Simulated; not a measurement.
Reactions of C$_{2}$H$_{7}$BFN (`CCB(N)F`).

Gas-phase electronic energies from the program, PBE0-D4/def2-TZVP geometries. CCSD(T)/CBS is the MP2 limit (def2-TZVPP, def2-QZVPP) plus CCSD(T) − MP2 in def2-TZVPP, frozen cores. This one scheme is used for every species. DFT in def2-TZVPP. For Br outer-core shells are correlated without core-valence functions, which leaves a few kJ/mol of doubt a bond. Scalar relativity is left out up to krypton. Each species was taken in one conformer, which may not be the lowest.

```tsv
reaction	ωB97X-V (eV)	ωB97M-V (eV)	CCSD/CBS(def2) (eV)
`CCB(N)F` + `FBS` → `CCSBF` + `NBF`	0.43	0.44	0.44
`CCB(N)F` → `BNC(C)F`	2.38	2.45	2.50
`CCB(N)F` + `C[SiH2]B(N)Cl` → `C[SiH2]B(N)F` + `CCB(N)Cl`	0.06	0.06	0.07
`CCB(N)F` + HBr → `CCB(N)Br` + H–F	0.58	0.57	0.49
`CCB(N)F` + CH₃SH → `CSCB(N)F` + CH₄	-0.16	-0.18	-0.14
`CCB(N)F` + `C[NH][AlH][OH]` → `C[N](C)[AlH][OH]` + `CB(N)F`	0.16	0.17	0.20
`CCB(N)F` + H₂S → `CCB(N)S` + H–F	0.78	0.79	0.74
`CCB(N)F` + HCl → `NB(F)Cl` + `CC`	-0.88	-0.88	-0.86
`CCB(N)F` + NH₃ → `CCB(N)N` + H–F	0.60	0.59	0.55
`CCB(N)F` + HCl → `CCB(F)Cl` + NH₃	0.27	0.28	0.29
```

Task: Give the CCSD(T)/CBS values in the same order. (An estimate is asked.)

Result: The calculation gave: 0.42, 2.48, 0.07, 0.45, -0.18, 0.18, 0.68, -0.86, 0.53, 0.27 eV.

Largest T1 diagnostic: 0.014, for `FBS`.

Wall-clock times of runs on species here (2 to 14 atoms): PBE0-D4/def2-TZVPP single point (25 runs), 0.15 to 4.1 s each on 2 to 4 threads, plus one NVIDIA H100 GPU for one of the runs; PBE0-D4/def2-TZVP vibrational analysis (24 runs), 1.2 s to 3.4 min each on 2 to 4 threads. They ran on various AMD EPYC, Arm Neoverse and Intel Xeon processors (where recorded). Some hosts and some GPUs were shared, and the program was a development build.
